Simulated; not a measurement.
Task: The table gives one normalised radial function P(r) = r R(r) of Es38+ in [Kr] 4d10 4f14 5s1 (r in bohr). All-electron calculation, scalar-relativistic Kohn-Sham, PBEsol, spin-polarised, spherical densities, point nucleus; open shells are filled with parallel spins first (spin-orbit coupling, left out, can overturn this in heavy ions). Program: a radial shooting solver on a logarithmic mesh with Libxc functionals.

| r | P |
|---|---|
| 0.0006575 | 0.0079 |
| 0.0008561 | 0.0119 |
| 0.001106 | 0.0178 |
| 0.001429 | 0.0265 |
| 0.00186 | 0.0400 |
| 0.002403 | 0.0593 |
| 0.003104 | 0.0877 |
| 0.004042 | 0.1301 |
| 0.005221 | 0.1888 |
| 0.006744 | 0.2698 |
| 0.008781 | 0.3813 |
| 0.01134 | 0.5169 |
| 0.01477 | 0.6763 |
| 0.01908 | 0.8238 |
| 0.02465 | 0.9137 |
| 0.03209 | 0.8649 |
| 0.04146 | 0.5935 |
| 0.05355 | 0.0629 |
| 0.06973 | -0.6523 |
| 0.09007 | -1.2031 |
| 0.1164 | -1.1893 |
| 0.1515 | -0.3372 |
| 0.1957 | 0.9824 |
| 0.2528 | 1.9811 |
| 0.3292 | 2.0286 |
| 0.4252 | 1.3092 |
| 0.5493 | 0.5341 |
| 0.7153 | 0.1209 |
| 0.9239 | 0.0145 |
| 1.193 | 0.0007 |
| 1.554 | 0.0000 |

Which n and l does it have? It may be an empty orbital.

Result: n = 4, l = 1: the number of nodes gives n - l - 1 = 2, the rise at small r (about r^(l+1), flatter next to the nucleus through relativity) gives l, and the extent must fit the shell. The curve is that of 4p down; the table hardly tells the two spins apart. 4p down: eigenvalue -2580.0 eV, 2 radial nodes at r = 0.0549, 0.162 bohr, <r> = 0.304 bohr, 90 % of the charge inside 0.438 bohr.

Timing: the run behind this took 0.27 s of wall time on one thread (processor not recorded).
